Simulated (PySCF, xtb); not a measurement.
Si(H)2(vinyl)(OMe) (C₃H₈OSi), SMILES [SiH2](C=C)OC. The values are those of a single conformer.

Harmonic wavenumbers (cm⁻¹) from xtb 6.7.1 with GFN2-xTB at its own minimum, in rising order: 71, 98, 109, 117, 241, 373, 410, 584, 601, 673, 758, 805, 825, 920, 1010, 1037, 1135, 1139, 1161, 1285, 1412, 1421, 1485, 1491, 1674, 2166, 2209, 2943, 2957, 2987, 3038, 3067, 3112.

### Question
What does ωB97X-D3(BJ)/def2-SVP (PySCF) give at its own minimum? (The exact figures need the calculation; the answer reports its results.)

### Answer
61, 103, 127, 129, 234, 417, 423, 676, 709, 732, 789, 917, 998, 1024, 1025, 1051, 1180, 1188, 1231, 1288, 1426, 1486, 1488, 1490, 1710, 2217, 2234, 3022, 3098, 3150, 3150, 3174, 3253. Paired by order, the mean absolute difference is 58 cm⁻¹ and the zero-point energies are 61.9 and 64.6 kcal/mol.
